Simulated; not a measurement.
System: 2,3,3,3-tetrafluoropropene, C₃H₂F₄, net charge 0, singlet state. SMILES: C(F)(=C)C(F)(F)F
Coordinates optimised at B3LYP-D3(BJ)/def2-TZVP:
```
C
C 1 1.3164
F 1 1.3411 2 122.78
H 2 1.0781 1 120.11 3 180.00
H 2 1.0803 4 119.42 1 180.00
C 1 1.5072 2 126.27 4 0.00
F 6 1.3412 1 111.25 2 0.00
F 6 1.3445 7 108.00 1 -122.11
F 6 1.3445 7 108.00 8 -115.77
```

Property: vertical ionisation energy (to the doublet state of charge +1; each state is the SCF solution reached for its spin), in eV. Correlated levels leave the core frozen unless marked. Open shells are spin-unrestricted. Spin-orbit coupling is left out. No relativistic terms. Basis-set limits of correlation are two-point, X^-3; Hartree-Fock from the larger set. [CCSD(T)-MP2]/basis is that difference in the basis named.

RI-MP2/CBS(aug-cc-pVTZ,aug-cc-pVQZ)+[CCSD(T)-MP2]/aug-cc-pVTZ gives 11.45 eV.

Question: Another calculation gave 11.08 eV. Which level was it?
A) PBE/def2-TZVPD
B) PBE0/def2-TZVPD
C) CAM-B3LYP/def2-TZVPD

Answer: B, PBE0/def2-TZVPD. The others give 10.92 (PBE), 11.20 (CAM-B3LYP) eV.
